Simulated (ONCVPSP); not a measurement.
# Building the ONCV potential for Pa (LDA (Perdew-Zunger), scalar-relativistic).

- Element: Pa
- Generator: ONCVPSP 4.0.1
- Type: optimised norm-conserving Vanderbilt (ONCV)
- Functional: LDA (Perdew-Zunger)
- Relativity: scalar-relativistic
- Frozen core: [Xe] 4f14 5d10
- Valence charge: 13
- Reference configuration: 5f3 6s2 6p6 7s2
- Partial waves: 6s+7s: rc 2.10 bohr, ncon 4, nbas 8, qcut 4.8 1/bohr, 2 projectors; 6p: rc 2.80 bohr, ncon 4, nbas 8, qcut 3.9 1/bohr, 2 projectors, debl 1.9 Ha; d scattering state at 0.05 Ha: rc 2.60 bohr, ncon 5, nbas 9, qcut 4 1/bohr, 3 projectors, debl 3.6 Ha; 5f: rc 2.15 bohr, ncon 5, nbas 10, qcut 7.2 1/bohr, 2 projectors, debl 3.6 Ha
- Local potential: polynomial inside 1.95 bohr (lpopt 2, dvloc0 6 Ha)
- Core correction: Teter function, fcfact 4.25, rcfact 1.15

All-electron outer shells of the reference configuration (LDA (Perdew-Zunger), scalar-relativistic, ld1.x):

| shell | level (eV) | outermost node (bohr) | outermost maximum (bohr) |
| --- | --- | --- | --- |
| 6s | -43.68 | 0.80 | 1.39 |
| 6p | -20.85 | 0.91 | 1.67 |
| 7s | -4.00 | 1.81 | 3.63 |
| 5f | -0.36 | 0.45 | 1.14 |

Task: Estimate the cutoffs (Ha) at which the residual kinetic energy of the hardest occupied pseudo-wave falls to 1 and 0.1 mHa per electron.

Result: 24 Ha and 61 Ha.

Task: Does the potential have ghost states?

Result: No bound ghost flagged but for a GHOST(-) flag that falls on a real empty level of the atom; no localised positive-energy state flagged.

Task: Which valence shell sets the plane-wave cutoff?

Result: 5f: 24 Ha for 1 mHa per electron, against 10 Ha for 6s.

4 of 4 tests not solved or not reliable.

The ONCVPSP run behind this needed 6.5 s on one thread (processor not recorded).
